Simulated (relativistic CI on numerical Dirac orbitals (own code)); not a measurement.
**Electric-dipole lines of Bk LXXXVI**

Computed by Dirac-Coulomb-Breit CI, orbitals from a KLI potential per configuration, model QED (radiative potential, 1s self-energy scaled to tabulated hydrogen-like ionisation energies), unscaled Slater integrals (own radial code, finite nucleus).

Configuration list (outside the closed core [Ne]): 3s2, 3s.3p, 3p2, 3s.3d, 3d2, 3p.3d, 3p.4s, 3s.4s, 3d.4s, 3s.4p, 3s.4d, 3s.4f, 3s.5s, 3s.5p, 4s2, 3s.5d. Levels of other configurations are missing.

```
λ vac (nm)             Lower             Upper   A (s⁻¹)        gf  Branching (%)
   0.15549   3s.3p 3P°_2 [5]   3s.5d 3D_3 [66]  2.07e+14  5.25e-01           72.4
   0.17934   3s.3p 3P°_0 [2]   3s.4d 3D_1 [44]  1.77e+14  2.56e-01           51.5
   0.17994   3s.3p 3P°_1 [3]   3s.4d 3D_2 [45]  2.61e+14  6.34e-01           76.0
   0.19194      3s2 1S_0 [1]  3s.4p 3P°_1 [39]  1.62e+14  2.68e-01           67.2
   0.21992   3s.3p 3P°_2 [5]   3s.4d 3D_3 [46]  3.90e+14  1.98e+00           99.7
   0.22190   3s.3p 1P°_1 [6]   3s.4d 1D_2 [47]  3.48e+14  1.28e+00           89.1
   0.22829      3p2 1D_2 [7]  3s.4f 3F°_3 [49]  2.54e+14  1.39e+00           30.1
   0.22974    3s.3d 3D_1 [9]  3s.4f 3F°_2 [48]  7.00e+14  2.77e+00           83.2
   0.23084   3s.3d 3D_2 [10]  3s.4f 3F°_3 [49]  5.24e+14  2.93e+00           62.1
   0.24017   3s.3d 3D_3 [12]  3s.4f 3F°_4 [50]  7.96e+14  6.20e+00           99.5
   0.24088   3s.3d 1D_2 [14]  3s.4f 1F°_3 [51]  7.56e+14  4.60e+00           94.6
   0.26253   3s.3p 3P°_2 [5]   3s.4s 3S_1 [36]  1.83e+14  5.67e-01           65.0
   0.26268  3p.3d 3F°_4 [23]   3d.4s 3D_3 [56]  1.38e+14  9.99e-01           50.9
   0.26441  3p.3d 3F°_3 [20]   3d.4s 3D_2 [55]  1.46e+14  7.64e-01           50.8
   0.48265  3s.4p 3P°_2 [42]   3s.5d 3D_3 [66]  7.40e+13  1.81e+00           25.9
   0.72679  3p.3d 3F°_2 [11]     3d2 3F_2 [24]  2.08e+13  8.25e-01           51.8
   0.72690   3s.3p 3P°_1 [3]   3s.3d 3D_2 [10]  4.45e+13  1.76e+00          100.0
   0.72946   3s.3p 3P°_0 [2]    3s.3d 3D_1 [9]  1.63e+13  3.90e-01           74.6
   0.73302      3p2 3P_1 [8]  3p.3d 3P°_1 [22]  2.00e+13  4.83e-01           41.9
   0.73410   3s.3p 3P°_2 [5]     3p2 3P_2 [17]  2.74e+13  1.11e+00           50.7
   0.73477      3p2 1D_2 [7]  3p.3d 3D°_2 [19]  2.25e+13  9.10e-01           47.8
   0.73486      3p2 3P_0 [4]  3p.3d 3D°_1 [13]  2.72e+13  6.61e-01           99.5
   0.73507  3p.3d 3P°_2 [15]     3d2 3P_2 [30]  1.59e+13  6.45e-01           72.8
   0.73584  3p.3d 3F°_3 [16]     3d2 1G_4 [31]  1.87e+13  1.37e+00           94.5
   0.73726   3s.3d 3D_3 [12]  3p.3d 3D°_3 [26]  1.52e+13  8.65e-01           54.3
   0.73806   3s.3p 3P°_0 [2]      3p2 3P_1 [8]  1.57e+13  3.86e-01           60.0
   0.73954   3s.3d 1D_2 [14]  3p.3d 1P°_1 [28]  2.81e+13  6.92e-01           94.8
   0.74067      3s2 1S_0 [1]   3s.3p 1P°_1 [6]  3.69e+13  9.10e-01           99.9
   0.74171    3s.3d 3D_1 [9]  3p.3d 3P°_1 [22]  1.97e+13  4.88e-01           41.3
   0.74479  3p.3d 3F°_3 [16]     3d2 3F_3 [29]  1.13e+13  6.57e-01           54.1
   0.74492   3s.3p 1P°_1 [6]     3p2 1S_0 [18]  5.35e+13  4.45e-01           99.9
   0.74784   3s.3d 1D_2 [14]  3p.3d 3D°_3 [26]  1.10e+13  6.44e-01           39.3
   0.74821    3s.3d 3D_1 [9]  3p.3d 3D°_2 [19]  1.50e+13  6.28e-01           31.8
   0.75046  3p.3d 3D°_1 [13]     3d2 3F_2 [24]  1.93e+13  8.14e-01           48.0
   0.75550   3s.3d 3D_3 [12]  3p.3d 3F°_4 [23]  2.56e+13  1.97e+00           99.9
   0.75569   3s.3d 3D_2 [10]  3p.3d 3F°_3 [20]  4.38e+13  2.63e+00           98.0
   0.75783   3s.3p 1P°_1 [6]     3p2 3P_2 [17]  2.66e+13  1.15e+00           49.2
   0.75905   3s.3d 1D_2 [14]  3p.3d 1D°_2 [25]  2.08e+13  8.97e-01           74.1
    1.8170   3s.4s 3S_1 [36]  3s.4p 3P°_2 [42]  6.43e+12  1.59e+00           14.3
    1.8321  3s.4p 3P°_1 [39]   3s.4d 3D_2 [45]  5.64e+12  1.42e+00            1.6
    2.1069   3s.3p 3P°_2 [5]   3s.3d 3D_3 [12]  1.07e+12  4.97e-01          100.0
    2.1331     3p2 3P_2 [17]  3p.3d 3D°_3 [26]  1.74e+12  8.33e-01            6.2
    2.2587  3p.3d 3D°_3 [26]     3d2 3F_4 [33]  1.36e+12  9.38e-01           69.9
    3.6496   3s.5s 3S_1 [58]  3s.5p 3P°_2 [62]  2.05e+12  2.05e+00            3.9
    3.6802  3s.5p 3P°_1 [61]   3s.5d 3D_2 [65]  1.91e+12  1.94e+00            0.7
```

Terms are leading LS components. Brackets give the number of a level in order of energy, since labels repeat. The list gives strong lines, with weight on those to low levels, without lines whose two gauges differ by over a factor of 2.5. Levels whose partners in the same complex of configurations lie outside the list can be far off, and so can their lines. Rates are taken at the computed energies, electric ones in the length gauge.

At this charge energies of transitions that change n are usually good to better than 1 %, and those within a shell (Δn = 0) to a few per cent.

**Question.** From the table, what is the radiative lifetime of 3p.3d 3D°_3?

**Answer.** The listed rates from this level add up to about 2.79e+13 s⁻¹, 100 % of its decay; with all channels τ = 3.58e-14 s.

LS names give the leading component of a level, which can be under half, so a name can repeat, a term be missing and a line seem to break the LS rules.

The calculation behind this took 0.79 s on one thread (processor not recorded).
